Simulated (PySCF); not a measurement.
Isomers of C7H15OPSi, from PBE0-D3(BJ)/def2-SVP geometry optimisation, gas phase (PySCF). One conformer each, no zero-point energy, no frequencies.

Task: Which is lower in electronic energy at this level?
A. `[CH3:1][O:2][C:3]1=[C:4]([SiH3:5])[P:6]1[C:7]([CH3:8])([CH3:9])[CH3:10]` with C1–O2–C3–C4 0°: A = 1233, B = 706.9, C = 547.4 MHz, dipole 2.18 D
B. `[CH3:1][CH2:2][P:3]1[CH2:4][CH2:5][C:6]([O:7][CH3:8])=[C:9]1[SiH3:10]` with C1–C2–P3–C4 -81°, C5–C6–O7–C8 11°, C2–P3–C4–C5 -81°, P3–C4–C5–C6 -22°, C4–C5–C6–O7 -168°, C2–P3–C9–C6 90°: A = 1274, B = 705.0, C = 522.9 MHz, dipole 4.20 D

Result: B. That is `C1C(OC)=C(P(C1)CC)[SiH3]`, 30.5 kcal/mol below the other.

| SMILES | mapped SMILES | E (Eh) | relative (kcal/mol) | relative (kJ/mol) | dipole (D) |
| --- | --- | --- | --- | --- | --- |
| CCP1CCC(OC)=C1[SiH3] | [CH3:1][CH2:2][P:3]1[CH2:4][CH2:5][C:6]([O:7][CH3:8])=[C:9]1[SiH3:10] | -980.72851 | 0.0 | 0.0 | 4.20 |
| COC1=C([SiH3])P1C(C)(C)C | [CH3:1][O:2][C:3]1=[C:4]([SiH3:5])[P:6]1[C:7]([CH3:8])([CH3:9])[CH3:10] | -980.67992 | 30.5 | 127.6 | 2.18 |

As drawn, the higher has a three-membered ring, which the lower lacks.

Time and hardware: of two timed runs behind this (PBE0-D3(BJ)/def2-SVP geometry optimisation; inputs of 25 atoms), the shorter took 5.4 min of wall time and the longer 11 min, on one thread of Arm Neoverse N1 or Arm Neoverse V1. The hosts were shared with other jobs, which can slow a run.
